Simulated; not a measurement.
Isolated molecules relaxed with PBE0-D4/def2-TZVP; ΔE leaves out vibrations. CCSD(T)/CBS adds triple-zeta CCSD(T) − MP2 to the extrapolated MP2 energy (def2 sets, frozen cores). This one scheme is used for every species. Functionals use def2-TZVPP. B3LYP here is the variant with VWN-RPA as its local correlation; programs differ in this. def2 core potentials past Kr. For I, In outer-core shells are correlated without core-valence functions, which leaves a few kJ/mol of doubt a bond. One conformer a species, not always the lowest.

Reaction (ligand exchange at the In–O bond): `C#C[O][In]([CH3])[F]` + HI → `[CH3][In]([F])[I]` + `C#CO`

`C#C[O][In]([CH3])[F]`:

Cartesian coordinates in Å:
```
C -3.276 -0.435 -1.070
C -2.263 0.012 -0.597
O -1.208 0.523 -0.083
In 0.616 -0.341 0.002
C 2.242 0.666 0.904
F 0.517 -2.083 -0.835
H -4.167 -0.831 -1.489
H 2.514 0.142 1.820
H 3.087 0.661 0.218
H 1.940 1.686 1.131
```

HI:

Z-matrix (Å, degrees):
```
I
H 1 1.610
```

`[CH3][In]([F])[I]`:

Cartesian coordinates in Å:
```
C 0.348 -0.025 -1.088
In -0.328 -0.049 0.930
F -1.243 -1.642 1.590
I -0.161 1.769 2.839
H -0.133 0.799 -1.614
H 1.427 0.123 -1.100
H 0.091 -0.974 -1.556
```

`C#CO`:

Cartesian coordinates in Å:
```
C 0.676 0.533 -0.706
C -0.112 -0.112 -0.074
O -0.991 -0.845 0.545
H 1.376 1.108 -1.260
H -0.949 -0.684 1.495
```

| level | ΔE (kJ/mol) |
| --- | --- |
| B3LYP-D4 | -86.7 |
| r2SCAN | -88.7 |
| RPA@PBE/def2-TZVPP | -79.0 |
| MP2/def2-SVP | -88.7 |
| HF/def2-TZVPP | -101.2 |
| SCS-MP2/def2-TZVPP | -87.2 |
| HF/def2-QZVPP | -99.7 |
| MP2/def2-QZVPP | -95.1 |

(1) What does CCSD(T)/CBS give? (Best estimate.)

Largest T1 diagnostic among the species: 0.016.

Answers

(1) The program gave: -92.7 kJ/mol. The listed levels differ from it by 6.0, 4.0, 13.7, 4.0, -8.5, 5.5, -7.0, -2.4 kJ/mol.

From PBE to PBE0 (25 % exact exchange), in def2-TZVPP and without D4, ΔE moves by −9.1 kJ/mol. At CCSD(T), def2-SVP lies +5.2 kJ/mol from the extrapolated value and def2-TZVPP +7.4 kJ/mol.

CCSD(T)/CBS has its own doubt, a few kJ/mol and more with outer-core shells, so smaller differences from it don't rank the levels.

Wall-clock times of runs on species here (2 to 10 atoms): PBE0-D4/def2-TZVPP single point (4 runs), 0.35 to 3.8 s each; B3LYP-D4/def2-TZVPP single point (4 runs), 0.4 to 6.5 s each; PBE0-D4/def2-TZVP relaxation (4 runs), 2 s to 2.5 min each; CCSD(T)/def2-QZVPP single point (2 runs), 2.6 to 33 s each; PBE0-D4/def2-TZVP vibrational analysis (4 runs), 3.6 s to 3.6 min each; CCSD(T)/def2-TZVPP single point (4 runs), 0.8 s to 7.7 min each. They ran on 2 to 4 threads of Arm Neoverse V1 or Arm Neoverse V2 (where recorded). Some hosts were shared, and the program was a development build.
